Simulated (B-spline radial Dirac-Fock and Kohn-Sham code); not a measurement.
In the model described below, an M3 (3p3/2) vacancy in the Pa⁵⁺ ion in the configuration 1s2 2s2 2p6 3s2 3p6 3d10 4s2 4p6 4d10 4f14 5s2 5p6 5d10 6s2 6p6, inside a Watson sphere of charge -5 and radius 1.8 Å (a model of the Madelung potential; inside it an electron's potential energy is raised by 40.0 eV), lives for 0.062 fs, which corresponds to a natural width of 10.6 eV. Out of 1000 such holes, about 12 decay by emitting a photon, 764 by a Coster-Kronig transition that moves the hole within the M shell, and the rest by ordinary Auger emission. The strongest X-ray line is Mγ (M3-N5) at 3469.5 eV, with 55 % of the radiative rate. The strongest electron group is M3-M5N7 near 306 eV, with 31 % of the non-radiative rate. The Coster-Kronig yields by final subshell (the deeper hole where both stay in the shell) are M4 0.076, M5 0.688. Independent-particle models tend to overestimate Coster-Kronig rates.

Input of the calculation (task.json; shells as n, l, electrons):

```json
{"items": [{
  "Z": 91,
  "q": 5,
  "cfg": [[1, 0, 2], [2, 0, 2], [2, 1, 6], [3, 0, 2], [3, 1, 6], [3, 2, 10], [4, 0, 2], [4, 1, 6], [4, 2, 10], [4, 3, 14], [5, 0, 2], [5, 1, 6], [5, 2, 10], [6, 0, 2], [6, 1, 6]],
  "A": 231,
  "rrms": 5.6995,
  "watson": [-5, 1.8],
  "do": ["binding", "quiet", "decay"],
  "holes": ["K", "L1", "L2", "L3", "M1", "M2", "M3", "M4", "M5", "N1", "N2", "N3", "N4", "N5", "N6", "N7"]
}]}
```

Run with: `python xray_run.py task.json out`

These are calculated numbers from a radial finite-basis atomic code; the model is one-electron (LDA, Dirac) transition rates at Dirac-Fock energies.
